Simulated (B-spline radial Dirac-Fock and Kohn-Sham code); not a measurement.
# Elastic scattering of 300 eV electrons by neutral polonium

The computed values come from a radial finite-basis atomic code: relativistic (Dirac) partial waves in the static field of the Dirac-Fock atom with Furness-McCarthy exchange, without polarisation or absorption potentials.

| θ (°) | dσ/dΩ (a₀²/sr) | Sherman function |
| --- | --- | --- |
| 0 | 121 | 0.000 |
| 1 | 120 | 0.000 |
| 2 | 116 | 0.001 |
| 3 | 110 | 0.001 |
| 5 | 93.4 | 0.002 |
| 7 | 74.6 | 0.003 |
| 10 | 49.4 | 0.006 |
| 15 | 24.0 | 0.013 |
| 20 | 12.3 | 0.021 |
| 25 | 6.01 | 0.025 |
| 30 | 2.32 | 0.013 |
| 40 | 0.481 | -0.192 |
| 50 | 1.53 | -0.027 |
| 60 | 1.45 | 0.032 |
| 70 | 0.431 | 0.130 |
| 80 | 0.0114 | -0.930 |
| 90 | 0.295 | -0.258 |
| 100 | 0.425 | -0.202 |
| 110 | 0.190 | -0.246 |
| 120 | 0.0334 | 0.020 |
| 130 | 0.0813 | 0.293 |
| 140 | 0.0609 | 0.281 |
| 150 | 0.0108 | -0.415 |
| 160 | 0.317 | -0.064 |
| 170 | 0.957 | -0.018 |
| 180 | 1.31 | 0.000 |

Q: What integrated cross sections go with this distribution?

A: The total elastic cross section is 22.5 a₀², the first transport cross section 4.12 a₀² and the second, weighted with (3/2) sin²θ, 6.76 a₀². The mean deflection is ⟨1 − cos θ⟩ = 0.184, and 5.9 % of the collisions scatter beyond 90°.

On this grid of angles the cross section has minima near 40°, 80°, 120°, 150°, from interference among the few low partial waves with large phase shifts.
